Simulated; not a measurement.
Values are calculated unless marked as measured or tabulated.
Mo, 42 electrons, occupied as [Kr] 4d5 5s1 (the NIST ground configuration).

Code: a radial shooting solver on a logarithmic mesh with Libxc functionals. Model: Dirac Kohn-Sham, PBE, spin-unpolarised, spherical densities, finite nucleus; open shells fill j = l - 1/2 first; Fermi nuclear charge, rms radius 4.4091 fm.

Energy parts (eV):
total: -110183.256
kinetic: 114248.713
electron-nucleus: -266220.483
Hartree: 45154.375
exchange-correlation: -3365.859

Orbitals (lengths in bohr, moments of r in powers of bohr):
orbital  occ.  eigenvalue (eV)   <1/r>
1s1/2       2        -19812.32   43.55
2s1/2       2        -2797.477   9.913
2p1/2       2        -2573.506   9.889
2p3/2       4        -2466.946   9.416
3s1/2       2        -476.0736   3.391
3p1/2       2        -390.8438   3.289
3p3/2       4        -373.3001   3.176
3d3/2       4        -222.6571   2.986
3d5/2       6        -219.3358   2.957
4s1/2       2         -64.1985   1.234
4p1/2       2         -40.0610   1.110
4p3/2       4         -37.5813   1.077
5s1/2       1          -4.0667  0.3558
4d3/2       4          -3.8114  0.6969
4d5/2       1          -3.6087  0.6865
5p1/2       0          -1.0993  0.2422
5p3/2       0          -1.0075  0.2338

The highest occupied level is 4d5/2 at -3.609 eV. The density falls to 0.001 e/bohr^3 at r = 4.71 bohr.

The calculation behind this took 0.18 s on one thread (processor not recorded).
